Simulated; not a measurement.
A set of 12 reactions (redistribution), with CCSD(T)/CBS values in kJ/mol:

```
                                                                                   reaction      ΔE
          `B[SiH2][SiH](C)Cl` + `[F][Al]([F])[Cl]` → `C[SiH](Cl)[Al]([F])[Cl]` + `B[SiH2]F`    48.9
    `[I][SnH2][I]` + `[F][Sn]([Cl])([Cl])[Cl]` → `[F][SnH2][I]` + `[Cl][Sn]([Cl])([Cl])[I]`    -4.5
`Cl[CH2][GeH2][SeH]` + `[CH3][GeH]([OH])[F]` → `[F][GeH2][CH2]Cl` + `[CH3][GeH]([OH])[SeH]`    15.9
                      `[CH3][InH][Cl]` + `O[CH2][GaH2]` → `[CH3][InH][CH2]O` + `[Cl][GaH2]`    19.4
     `C[NH][Zr]([OH])([OH])[OH]` + `Cl[SiH2]CI` → `[OH][Zr]([OH])([OH])[I]` + `CNC[SiH2]Cl`   -67.7
                  `C[SiH2]B(C)C` + `F[SiH2]O[SiH2]Cl` → `C[SiH2]O[SiH2]Cl` + `CB(C)[SiH2]F`    13.8
                                    `[F][GeH3]` + `[SiH3]CSCS` → `SC[S][GeH3]` + `FC[SiH3]`    75.2
              `[OH][GaH][F]` + `O[CH2][In]([F])[F]` → `O[CH2][Ga]([OH])[F]` + `[F][InH][F]`    -5.1
                      `O=C[S][GaH2]` + `[SiH3][SiH2]CCl` → `ClC[SiH2][GaH2]` + `O=CS[SiH3]`    11.4
                `NC[SiH2][GeH3]` + `C=C[SiH2][AlH2]` → `C=C[SiH2][GeH3]` + `NC[SiH2][AlH2]`     1.2
  `C#[C][Ti]([F])([F])[F]` + `C[CH2][Mg][OH]` → `C#[C][Ti]([OH])([F])[F]` + `C[CH2][Mg][F]`   -27.2
                             `OC[BH][AlH][SH]` + `B[Se]CF` → `B[Se][CH2][AlH][SH]` + `OCBF`  -290.4
```

Isolated molecules relaxed with PBE0-D4/def2-TZVP; ΔE leaves out vibrations. CCSD(T)/CBS adds triple-zeta CCSD(T) − MP2 to the extrapolated MP2 energy (def2 sets, frozen cores). This one scheme is used for every species. DFT in def2-TZVPP. B3LYP here is the variant with VWN-RPA as its local correlation; programs differ in this. def2 core potentials past Kr. For Ga, Ge, I, In, Mg, Se, Sn, Ti, Zr outer-core shells are correlated without core-valence functions, which leaves a few kJ/mol of doubt a bond. Scalar relativity is left out up to krypton. Each species was taken in one conformer, which may not be the lowest. Close contacts that the SMILES don't draw, and that count in the energies: Cl···B 2.25 Å in `B[SiH2][SiH](C)Cl`; Ga···Cl 2.76 Å in `ClC[SiH2][GaH2]`; B···O 1.69 Å in `OC[BH][AlH][SH]`.

Task: Give the mean, mean absolute and largest difference (level minus CCSD(T)/CBS, kJ/mol) for: r2SCAN-D4, B3LYP-D4, ωB97X-V, ωB97M-V, r2SCAN, PBE0, B3LYP, HF/def2-TZVPP, MP2/def2-TZVPP, SCS-MP2/def2-TZVPP, CCSD/def2-TZVPP, CCSD(T)/def2-TZVPP, HF/def2-QZVPP, MP2/CBS(def2). (Best estimate.)

Result: Computed: 
```csv
level,mean,mean absolute,largest
r2SCAN-D4,0.7,4.5,-9.9
B3LYP-D4,-1.2,3.8,7.6
ωB97X-V,-1.2,4.2,13.3
ωB97M-V,-1.4,3.4,-10.2
r2SCAN,0.7,4.6,10.5
PBE0,-0.2,4.8,17.0
B3LYP,-1.1,6.0,-17.6
HF/def2-TZVPP,-7.8,12.8,-56.1
MP2/def2-TZVPP,0.4,3.4,8.9
SCS-MP2/def2-TZVPP,-0.2,2.0,6.4
CCSD/def2-TZVPP,-1.2,2.7,-8.9
CCSD(T)/def2-TZVPP,-0.1,1.8,5.6
HF/def2-QZVPP,-7.5,12.6,-55.5
MP2/CBS(def2),0.4,3.4,-9.6
```

The largest T1 diagnostic in the set is 0.023, for `C#[C][Ti]([OH])([F])[F]` (customary mark 0.02).

CCSD(T)/CBS is a level of theory with its own doubt, and the functionals carry their triple-zeta basis error, so these figures describe this set and don't rank the functionals.

Wall-clock times of runs on species here (4 to 16 atoms): PBE0-D4/def2-TZVPP single point (48 runs), 0.6 to 7.5 s each on 2 to 8 threads; r2SCAN-D4/def2-TZVPP single point (48 runs), 1.2 to 11 s each on 2 to 8 threads; wB97X-V/def2-TZVPP single point (48 runs), 1.6 to 18 s each on 2 to 8 threads; CCSD(T)/def2-QZVPP single point (3 runs), 6.5 to 37 s each on 2 to 4 threads, plus one NVIDIA H100 GPU for one of the runs; PBE0-D4/def2-TZVP relaxation (48 runs), 2.7 s to 3.2 min each on 2 to 8 threads, plus one NVIDIA H100 GPU for one of the runs; CCSD(T)/def2-TZVPP single point (48 runs), 1.4 s to 16 min each on 2 to 8 threads, plus one NVIDIA H100 GPU for 2 of the runs. They ran on various AMD EPYC, Arm Neoverse and Intel Xeon processors (where recorded). Some hosts and some GPUs were shared, and the program was a development build.
